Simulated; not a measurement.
The table gives one normalised radial function P(r) = r R(r) (large component) of Sg+ in [Rn] 5f14 6d3.25 7s1.75 (r in bohr). Method: Dirac Kohn-Sham, SOGGA, spin-unpolarised, spherical densities, point nucleus; open shells are shared between the two j in proportion to 2j + 1; computed with a radial shooting solver on a logarithmic mesh with Libxc functionals.

| r | P |
|---|---|
| 0.001934 | 0.0000 |
| 0.003076 | 0.0000 |
| 0.004931 | 0.0000 |
| 0.007842 | 0.0002 |
| 0.01257 | 0.0010 |
| 0.02016 | 0.0049 |
| 0.03206 | 0.0212 |
| 0.05139 | 0.0823 |
| 0.08174 | 0.2501 |
| 0.131 | 0.5411 |
| 0.2084 | 0.6267 |
| 0.3341 | -0.0303 |
| 0.5357 | -1.0055 |
| 0.8519 | -1.1024 |
| 1.366 | -0.5374 |
| 2.172 | -0.1350 |
| 3.482 | -0.0144 |
| 5.539 | -0.0004 |
| 8.879 | 0.0000 |

Which n and l does it have? It may be an empty orbital.

Answer. n = 5, l = 3: the number of nodes gives n - l - 1 = 1, the rise at small r points to l (for j = l - 1/2 the large component starts as r^gamma with gamma = sqrt(l^2 - (Z/c)^2) = 2.90 and the r^(l+1) term takes over further out; the orbital of l - 1 with the same j starts with the same power, but with a larger coefficient, and does not steepen), and the extent must fit the shell. The curve is that of 5f5/2; the two j differ most near the nucleus, where j = l - 1/2 has the larger amplitude, and in heavy atoms j = l - 1/2 is also the more compact. 5f5/2: eigenvalue -39.862 eV, 1 radial node at r = 0.329 bohr, <r> = 0.853 bohr, 90 % of the charge inside 1.32 bohr.

Timing: the calculation behind this took 0.33 s on one thread (processor not recorded).
